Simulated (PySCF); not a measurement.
¹⁹F shieldings along a series

GIAO PBE0/pcSseg-1 on GFN2-xTB geometries (PySCF 2.14.0 with density-fitted response routines, gas phase, non-relativistic):

```tsv
SMILES	IAO charge (e) of F	σ(F) (ppm)
CN[SiH2][C@H](C)/C(C#N)=C/F	-0.250	276.7
N#CC1=C(F)C[C@H]1[SiH3]	-0.230	222.4
CC/C(C#N)=C/F	-0.245	269.4
C[SiH2][C@@H](C)/C(C#N)=C\F	-0.255	272.3
C[C@H](N[SiH3])/C(C#N)=C/F	-0.245	280.2
C[C@H]([SiH3])/C(C#N)=C/CF	-0.324	425.3
C[C@H]1[SiH2]C(F)=C1C#N	-0.241	226.6
C[C@H]([SiH3])[SiH2]/C(C#N)=C\F	-0.248	242.6
CC(C)([SiH3])/C(C#N)=C\F	-0.249	260.9
C[Si@H]([SiH3])/C(C#N)=C\F	-0.250	244.0
N#C/C(=C\F)C([SiH3])[SiH3]	-0.248	272.4
```

**Question.** Fit σ(F) as a line in the IAO charge of F. How well does it hold?

**Answer.** σ = -273.8 − 2156.1 x, with x in e; correlation -0.96, rms deviation 14.5 ppm, largest 25.8 ppm at `C[C@H](N[SiH3])/C(C#N)=C/F`. A charge says how many electrons sit at the atom, not how easily they circulate, so such a line holds only within like compounds.

**Question.** A further member, `C[C@H]([SiH3])/C(C#N)=C/F`, has x = -0.247. What does the line predict, and what does the calculation give?

**Answer.** The line gives 258.8 ppm; the calculation 271.8 ppm, a difference of 13.0 ppm, within the usual scatter of the fit.

Time and hardware: 12 timed runs behind this (PBE0/pcSseg-1 NMR shielding; inputs of 13 to 21 atoms) took 18 to 34 s of wall time each (median 27 s), on one thread of various AMD EPYC and Arm Neoverse processors. The hosts were shared, so the times are rough.
